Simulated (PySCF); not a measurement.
Al2Br2H4O4, neutral, multiplicity 1. Atoms are numbered in the order given.

```xyz
12

Al    -0.0015     0.0001     1.6396
Al    -0.0015     0.0001    -1.6396
Br     0.0657     1.7696     0.0000
O      1.4962    -0.2140     2.4212
H      1.8191     0.3315     3.1413
O     -1.5027     0.2141     2.4143
H     -1.8299    -0.3334     3.1310
Br    -0.0610    -1.7696     0.0000
O      1.4962    -0.2140    -2.4212
H      1.8191     0.3315    -3.1413
O     -1.5027     0.2141    -2.4143
H     -1.8299    -0.3334    -3.1310
```
Charge 0, spin multiplicity 1.

Geometry optimised at ωB97X-D3(BJ)/def2-SVP. The isomer is the one that the SMILES or the coordinates give; other isomers of the formula were not compared. Other conformers were not sampled.

Level of theory: r2SCAN/def2-SVP (PySCF).

ESP charges are fitted to the potential on shells at 1.4 to 2.0 van der Waals radii. Atomic charges (e):

| atom | ESP fit | IAO |
|---|---|---|
| Al1 | 0.82 | 1.08 |
| Al2 | 0.82 | 1.08 |
| Br3 | -0.09 | -0.18 |
| O4 | -0.80 | -0.81 |
| H5 | 0.44 | 0.36 |
| O6 | -0.80 | -0.81 |
| H7 | 0.44 | 0.36 |
| Br8 | -0.09 | -0.18 |
| O9 | -0.80 | -0.81 |
| H10 | 0.44 | 0.36 |
| O11 | -0.80 | -0.81 |
| H12 | 0.44 | 0.36 |
